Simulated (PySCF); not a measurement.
A species of formula CH5BCl3N has this rotational fingerprint, computed with PBE0-D3(BJ)/def2-SVP geometry optimisation, gas phase in PySCF:

| Item | Value |
| --- | --- |
| Rotational constants | A = 1919, B = 1492, C = 1340 MHz |
| Dipole components | \|μa\| = 5.61 D, \|μb\| = 0.00 D, \|μc\| = 0.07 D |
| Inertial defect | -224.80 u·Å² |
| κ | -0.47 |

Question: Which structure is it? (One computed conformer of each.)
A. `CN->B(Cl)(Cl)Cl`
B. `[NH3+][BH2-]C(Cl)(Cl)Cl`

Answer: B. It is [NH3+][BH2-]C(Cl)(Cl)Cl, an asymmetric top, point group Cs. The candidates at the same level (rigid rotor, commonest isotopes):

| SMILES | A (MHz) | B (MHz) | C (MHz) | μa (D) | μb (D) | μc (D) | Δ (u·Å²) | point group | rotor |
| --- | --- | --- | --- | --- | --- | --- | --- | --- | --- |
| [NH3+][BH2-]C(Cl)(Cl)Cl | 1919 | 1492 | 1340 | 5.61 | 0.00 | 0.07 | -224.80 | Cs | asymmetric top |
| CN->B(Cl)(Cl)Cl | 1724 | 1483 | 1323 | 3.73 | 0.00 | 5.35 | -251.97 | Cs | asymmetric top |

`CN->B(Cl)(Cl)Cl` has A 10 % too low. In the right answer the mirror of this Cs structure is the ac plane, so μb vanishes by symmetry. No structure here is proved a minimum.

Conformer computed: `[NH3+:1][BH2-:2][C:3]([Cl:4])([Cl:5])[Cl:6]`: N1–B2–C3–Cl4 180°.

Of two timed runs behind this (PBE0-D3(BJ)/def2-SVP geometry optimisation; inputs of 11 atoms), the shorter needed 33 s of wall time and the longer 80 s, on one thread of AMD EPYC or Arm Neoverse V1. The hosts were shared, so the times are rough.
